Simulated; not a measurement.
The nuclear charge of neutral copernicium is varied continuously with 112 electrons held in [Rn] 5f14 6d10 7s2 (a fixed model configuration). All-electron calculation, scalar-relativistic Kohn-Sham, PBE, spin-unpolarised, spherical densities, finite nucleus; Fermi nuclear charge, rms radius 6.07 fm (estimated from 0.836 A^(1/3) + 0.57 fm). Program: a radial shooting solver on a logarithmic mesh with Libxc functionals. By the Hellmann-Feynman theorem dE/dZ = E(electron-nucleus)/Z, the electronic potential at the nucleus (averaged over a nucleus of fixed radius). The scalar-relativistic energy here is not variational (the density holds large components alone), so the two differ by a part that grows with Z.

Z = 111.75: E (hartree) -46624.9869; E(electron-nucleus)/Z (hartree) -1111.04; HOMO 6d; e(HOMO) (eV) -5.545; <r> HOMO (bohr) 1.792
Z = 112: E (hartree) -46909.0737; E(electron-nucleus)/Z (hartree) -1116.23; HOMO 6d; e(HOMO) (eV) -8.090; <r> HOMO (bohr) 1.752
Z = 112.25: E (hartree) -47194.5179; E(electron-nucleus)/Z (hartree) -1121.44; HOMO 6d; e(HOMO) (eV) -10.774; <r> HOMO (bohr) 1.716
Z = 112.5: E (hartree) -47481.3267; E(electron-nucleus)/Z (hartree) -1126.69; HOMO 6d; e(HOMO) (eV) -13.588; <r> HOMO (bohr) 1.683

The central difference of E at Z = 112 is -1139.062 hartree, to compare with the third column; the second derivative is -21.7 hartree.

Run times: 4 timed runs behind this needed 0.24 to 0.26 s of wall time each, on one thread (processor not recorded).
